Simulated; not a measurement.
The numbers below are computed, except where a source is named.
Correlation energies from several functionals, in hartree. Species: Ra [Rn] 7s2; Lu2+ [Xe] 4f14 6s1; Cu [Ar] 3d10 4s1; Am [Rn] 5f7 7s2. Level of theory: non-relativistic Kohn-Sham, exchange-only LDA, spin-polarised, spherical densities, point nucleus (a radial shooting solver on a logarithmic mesh with Libxc functionals). Every spin shell is full or empty, so the densities are truly spherical. Functionals are evaluated on that one density, not self-consistently.

[
 {"functional": "PW92", "Ra": "-9.1798", "Lu2+": "-7.1370", "Cu": "-2.5403", "Am": "-10.013"},
 {"functional": "VWN5", "Ra": "-9.2158", "Lu2+": "-7.1671", "Cu": "-2.5524", "Am": "-10.053"},
 {"functional": "PZ", "Ra": "-9.1910", "Lu2+": "-7.1406", "Cu": "-2.5354", "Am": "-10.017"},
 {"functional": "Chachiyo", "Ra": "-9.0825", "Lu2+": "-7.0566", "Cu": "-2.5002", "Am": "-9.9019"},
 {"functional": "PBE", "Ra": "-5.4232", "Lu2+": "-4.1374", "Cu": "-1.3379", "Am": "-5.9678"},
 {"functional": "PBEsol", "Ra": "-6.0682", "Lu2+": "-4.6448", "Cu": "-1.5359", "Am": "-6.6621"},
 {"functional": "LYP", "Ra": "-4.7547", "Lu2+": "-3.7333", "Cu": "-1.3673", "Am": "-5.1559"},
 {"functional": "P86", "Ra": "-6.1050", "Lu2+": "-4.6582", "Cu": "-1.5213", "Am": "-6.6984"},
 {"functional": "OP (B88)", "Ra": "-4.6590", "Lu2+": "-3.6526", "Cu": "-1.3161", "Am": "-5.0620"},
 {"functional": "TPSS", "Ra": "-5.4216", "Lu2+": "-4.1353", "Cu": "-1.3405", "Am": "-5.9657"},
 {"functional": "r2SCAN", "Ra": "-5.4880", "Lu2+": "-4.2180", "Cu": "-1.3705", "Am": "-6.0520"}
]

Run times: 4 timed runs behind this took 0.49 to 0.86 s of wall time each, on one thread (processor not recorded).
